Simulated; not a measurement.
The numbers below are computed, except where a source is named.
All-electron atom: Bk III in [Rn] 5f9 (the NIST ground configuration).

Code: a radial shooting solver on a logarithmic mesh with Libxc functionals. Model: scalar-relativistic Kohn-Sham, SCAN, spin-polarised, spherical densities, finite nucleus; open shells are filled with parallel spins first (spin-orbit coupling, left out, can overturn this in heavy ions); meta-GGA in the generalised Kohn-Sham scheme; Fermi nuclear charge, rms radius 5.82 fm (estimated from 0.836 A^(1/3) + 0.57 fm).

Energy parts (eV):
total: -872188.04
kinetic: 1048991.23
electron-nucleus: -2227947.27
Hartree: 320950.22
exchange-correlation: -14182.22

Orbitals (lengths in bohr, moments of r in powers of bohr):
orbital  occ.  eigenvalue (eV)      <r^2>
1s up       1        -132210.0  0.0002247
1s down     1        -132210.0  0.0002247
2s up       1        -25284.61   0.003330
2s down     1        -25284.57   0.003330
2p up       3        -20599.46   0.003068
2p down     3        -20599.42   0.003068
3s up       1        -6518.567    0.02133
3s down     1        -6518.036    0.02133
3p up       3        -5229.580    0.02339
3p down     3        -5228.967    0.02339
3d up       5        -4196.320    0.01960
3d down     5        -4195.766    0.01960
4s up       1        -1729.994    0.09729
4s down     1        -1729.550    0.09730
4p up       3        -1308.497     0.1151
4p down     3        -1308.108     0.1151
4d up       5        -913.3935     0.1250
4d down     5        -912.9159     0.1249
4f up       7        -507.7097     0.1204
4f down     7        -506.9445     0.1203
5s up       1        -404.1151     0.4055
5s down     1        -402.0245     0.4045
5p up       3        -271.2239     0.5177
5p down     3        -268.5848     0.5174
5d up       5        -138.2792     0.7047
5d down     5        -135.2618     0.7075
5f up       7         -18.7075      1.797
5f down     2         -15.7057      1.941
6s up       1         -69.0349      1.995
6s down     1         -67.8276      2.013
6p up       3         -38.7602      3.145
6p down     3         -37.4037      3.188

The highest occupied level is 5f down at -15.706 eV. For comparison, the ionisation energy in NIST's Atomic Spectra Database is 21.6 eV (semi-empirical). In exact Kohn-Sham theory the highest level is minus the ionisation energy, but local and semilocal functionals leave it too shallow, through self-interaction and a potential that decays too fast; potentials with the right tail come closer. The spin density at the nucleus is -46.60 e/bohr^3 (1s 0.06, 2s -4.26, 3s -20.46, 4s 19.51, 5s -64.27, 6s 22.82). Summed over all electrons, <r^2> = 54.67 bohr^2, which gives a Langevin (diamagnetic) susceptibility term of -43.3 x 10^-6 cm^3/mol. The electron density at the nucleus is 1.054e+07 e/bohr^3 (large components only).

The run behind this needed 0.48 s of wall time on one thread (processor not recorded).
